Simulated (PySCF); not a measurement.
## WCp(COMe)(CO)3: computed shieldings and shifts

WCp(COMe)(CO)3, C10H8O4W, point group C1.

Geometry (Å), atoms numbered from 1 in this order:
```xyz
23

W    -0.503   -0.089    0.077
C     0.921    0.622    1.816
C     0.846   -0.802    1.846
C    -0.491   -1.162    2.187
C    -1.233    0.041    2.354
C    -0.363    1.140    2.138
H     1.811    1.200    1.574
H     1.670   -1.483    1.643
H    -0.872   -2.174    2.313
H    -2.291    0.107    2.606
H    -0.634    2.192    2.201
C     1.389    0.036   -1.229
C     1.368    0.314   -2.712
O     2.430   -0.134   -0.650
H     2.336    0.036   -3.153
H     0.543   -0.209   -3.214
H     1.210    1.394   -2.861
C    -0.782    1.511   -1.070
O    -0.946    2.478   -1.675
C    -2.399   -0.308   -0.506
O    -3.499   -0.433   -0.818
C    -0.377   -1.672   -1.117
O    -0.280   -2.615   -1.773
```

GIAO calculations in PySCF 2.14 on the PBE0-D3(BJ)/def2-SVP structure: isolated species, scalar relativity only through the core potential, equivalent atoms averaged; basis pcSseg-1 (def2-TZVP on W).

Q: Give the isotropic shieldings (ppm) with KT2, PBE0.

A: 
```csv
atoms,environment,KT2,PBE0
O14,oxygen bonded to C,-438.3,-508.3
O21,oxygen bonded to C,-146.8,-172.1
O19/O23,oxygen bonded to C,-107.0,-128.5
C12,"carbon bonded to C, O, W",-58.1,-77.4
C20,"carbon bonded to O, W",-47.7,-72.1
C18/C22,"carbon bonded to O, W",-36.1,-59.0
C2/C3/C4/C5/C6,"carbon bonded to 2 C, W, H",88.8,82.7
C13,"carbon bonded to C, 3 H",135.5,136.1
H7/H8/H9/H10/H11,"hydrogen on a carbon bonded to 2 C, W",25.90,25.89
H15/H16/H17,hydrogen on a carbon bonded to C,28.51,28.59
HOMO–LUMO gap (eV),–,3.08,4.90
```

Q: And the chemical shifts, against references computed in the same way?

A: 
| atoms | nucleus, reference | KT2 | PBE0 |
| --- | --- | --- | --- |
| O14 | 17O, H2O | 769.0 | 842.9 |
| O21 | 17O, H2O | 477.4 | 506.7 |
| O19/O23 | 17O, H2O | 437.7 | 463.1 |
| C12 | 13C, TMS | 241.3 | 261.8 |
| C20 | 13C, TMS | 230.9 | 256.5 |
| C18/C22 | 13C, TMS | 219.3 | 243.4 |
| C2/C3/C4/C5/C6 | 13C, TMS | 94.4 | 101.7 |
| C13 | 13C, TMS | 47.7 | 48.3 |
| H7/H8/H9/H10/H11 | 1H, TMS | 5.27 | 5.38 |
| H15/H16/H17 | 1H, TMS | 2.67 | 2.68 |

Q: Which part of the shielding of O14 depends on the functional?

A: Diamagnetic: KT2 406, PBE0 404 ppm; paramagnetic: KT2 -844, PBE0 -913 ppm. The diamagnetic part, set mainly by inner electrons, hardly moves; the paramagnetic part goes with low-lying magnetically allowed excitations and carries the spread.

W is described by an effective core potential, so it has no shielding of its own here; spin–orbit effects on the atoms bonded to it, which can be large, are absent, and the values of these neighbours are rough. Unscaled 17O shifts of doubly bonded oxygen tend to come out too high, by tens of ppm or more. Experimental scales use liquid or dissolved standards, which lie at an offset from isolated H2O (liquid H2O: subtract about 36 ppm).

Wall-clock times with 23 atoms in the input: PBE0/pcSseg-1 W:def2-TZVP NMR shielding, 74 s; KT2/pcSseg-1 W:def2-TZVP NMR shielding, 76 s. They ran on 2 threads of AMD EPYC 9R45. Each time covers all that its run computed. The hosts were shared with other jobs, which can slow a run.
